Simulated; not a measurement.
Values are calculated unless marked as measured or tabulated.
Md2+, configuration [Rn] 5f13 (the NIST ground configuration). Level of theory: scalar-relativistic Kohn-Sham, PBE, spin-polarised, spherical densities, finite nucleus; open shells are filled with parallel spins first (spin-orbit coupling, left out, can overturn this in heavy ions); Fermi nuclear charge, rms radius 5.89 fm (estimated from 0.836 A^(1/3) + 0.57 fm) (a radial shooting solver on a logarithmic mesh with Libxc functionals).

Normalised radial functions P(r) = r R(r), r in bohr:

```
   r/bohr * 5d down, o 5f down (the largest magnitude, 1.31, reaches the edge; | marks zero, & curves that meet)
 0.002474                             &
 0.003841                             &
 0.005964                             &
  0.00926                             &
  0.01438                             o*
  0.02232                             o *
  0.03466                             o    *
  0.05382                             |o        *
  0.08357                             |   o      *
   0.1298                             | *     o
   0.2015               *             |          o
   0.3128                   *         |    o
   0.4857                  o          |                  *
   0.7542        o                    |                          *
    1.171            o                |          *
    1.818                    o        | *
    2.823                          o  *
    4.384                            o*
```

5d down: eigenvalue -156.14 eV, 2 radial nodes at r = 0.138, 0.368 bohr, <r> = 0.729 bohr, 90 % of the charge inside 1.06 bohr. 5f down: eigenvalue -20.040 eV, 1 radial node at r = 0.363 bohr, <r> = 1.08 bohr, 90 % of the charge inside 1.74 bohr.

Time and hardware: the calculation behind this took 0.3 s of wall time on one thread (processor not recorded).
